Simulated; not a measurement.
The numbers below are computed, except where a source is named.
Am, configuration [Rn] 5f(up 7, down 0) 7s2 (the NIST ground configuration).

Level of theory: scalar-relativistic Kohn-Sham, r2SCAN, spin-polarised, spherical densities, finite nucleus; meta-GGA in the generalised Kohn-Sham scheme; Fermi nuclear charge, rms radius 5.9048 fm (a radial shooting solver on a logarithmic mesh with Libxc functionals).

Energy parts (hartree):
| part | energy |
|---|---|
| total | -30369.9628 |
| kinetic | 36164.4330 |
| electron-nucleus | -77293.8939 |
| Hartree | 11260.3704 |
| exchange-correlation | -500.8723 |

Orbitals (lengths in bohr, moments of r in powers of bohr; <r^-3> diverges for s and p1/2):
orbital  occ.  eigenvalue (hartree)  <r^-3>      <r^2>       <r^4>   <1/r>
1s down     1             -4613.409       -  0.0002390   1.651e-07   130.0
1s up       1             -4613.409       -  0.0002390   1.651e-07   130.0
2s down     1             -874.6913       -   0.003553  0.00002223   30.69
2s up       1             -874.6909       -   0.003553  0.00002223   30.69
2p down     3             -718.6220   54530   0.003232  0.00002091   25.17
2p up       3             -718.6219   54530   0.003232  0.00002091   25.17
3s up       1             -223.6680       -    0.02273   0.0007810   11.29
3s down     1             -223.6299       -    0.02273   0.0007807   11.29
3p up       3             -180.5299   13420    0.02469   0.0009552   9.747
3p down     3             -180.4900   13430    0.02469   0.0009550   9.748
3d up       5             -144.7429    1443    0.02065   0.0007425   8.997
3d down     5             -144.7127    1444    0.02064   0.0007422   8.998
4s up       1             -58.32724       -     0.1042     0.01549   4.932
4s down     1             -58.30934       -     0.1042     0.01550   4.930
4p up       3             -44.20267    3592     0.1224     0.02180   4.311
4p down     3             -44.19126    3589     0.1224     0.02181   4.309
4d up       5             -30.52710   354.8     0.1332     0.02722   3.891
4d down     5             -30.51289   354.5     0.1332     0.02719   3.889
4f up       7             -16.29804   80.22     0.1302     0.02991   3.547
4f down     7             -16.26681   80.17     0.1300     0.02977   3.546
5s up       1             -13.14680       -     0.4427      0.2742   2.230
5s down     1             -13.03865       -     0.4391      0.2695   2.243
5p up       3              -8.75165   862.0     0.5644      0.4541   1.918
5p down     3              -8.59833   877.1     0.5589      0.4457   1.932
5d up       5              -4.22425   70.60     0.7765      0.9112   1.602
5d down     5              -4.03203   72.02     0.7706      0.9037   1.614
6s up       1              -1.96462       -      2.147       6.651  0.9550
6s down     1              -1.79806       -      2.236       7.293  0.9332
6p up       3              -0.90984   136.4      3.368       17.30  0.7488
6p down     3              -0.79535   123.8      3.595       20.18  0.7228
7s up       1              -0.15146       -      18.43       527.1  0.3082
5f up       7              -0.14832   7.362      2.208       12.58   1.025
7s down     1              -0.13284       -      21.67       739.9  0.2838

The highest occupied level is 7s down at -3.615 eV. Summed over all electrons, <r^2> = 97.34 bohr^2, which gives a Langevin (diamagnetic) susceptibility term of -77.1 x 10^-6 cm^3/mol. The spin density at the nucleus is 21.8 e/bohr^3 (1s 0.2, 2s -1.3, 3s -30.3, 4s 39.0, 5s -128.2, 6s 110.0, 7s 32.3). The electron density at the nucleus is 8.749e+06 e/bohr^3 (large components only).

The calculation behind this needed 2.3 s (wall time) on one thread (processor not recorded).
